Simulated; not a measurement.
The numbers below are computed, except where a source is named.
K4+, 15 electrons, occupied as [Ne] 3s2 3p3 (the NIST ground configuration). Code: a radial shooting solver on a logarithmic mesh with Libxc functionals. Model: non-relativistic Kohn-Sham, PW91, spin-polarised, spherical densities, point nucleus; open shells are filled with parallel spins first.

Unscreened Slater integrals over Kohn-Sham orbitals (cm^-1). They are taken over the spin-up orbitals.

integral,value
"F0(3p,3p)",160070
"F2(3p,3p)",81784
"F0(3p,3s)",164150
"G1(3p,3s)",110170
"F0(3p,2p)",215580
"F2(3p,2p)",42628
"G0(3p,2p)",17298
"G2(3p,2p)",17738
"F0(3p,2s)",211900
"G1(3p,2s)",13275
"F0(3s,3s)",168660
"F0(3s,2p)",222820
"G1(3s,2p)",18697
"F0(3s,2s)",219950
"G0(3s,2s)",14943
"F0(2p,2p)",574050
"F2(2p,2p)",267990
"F0(2p,2s)",535750
"G1(2p,2s)",313920
"F0(2s,2s)",510570

Derived for the open shells (J is the average intra-shell exchange parameter used in DFT+U). 3p: J = F2/5 = 16360 cm^-1.

The run behind this took 0.14 s of wall time on one thread (processor not recorded).
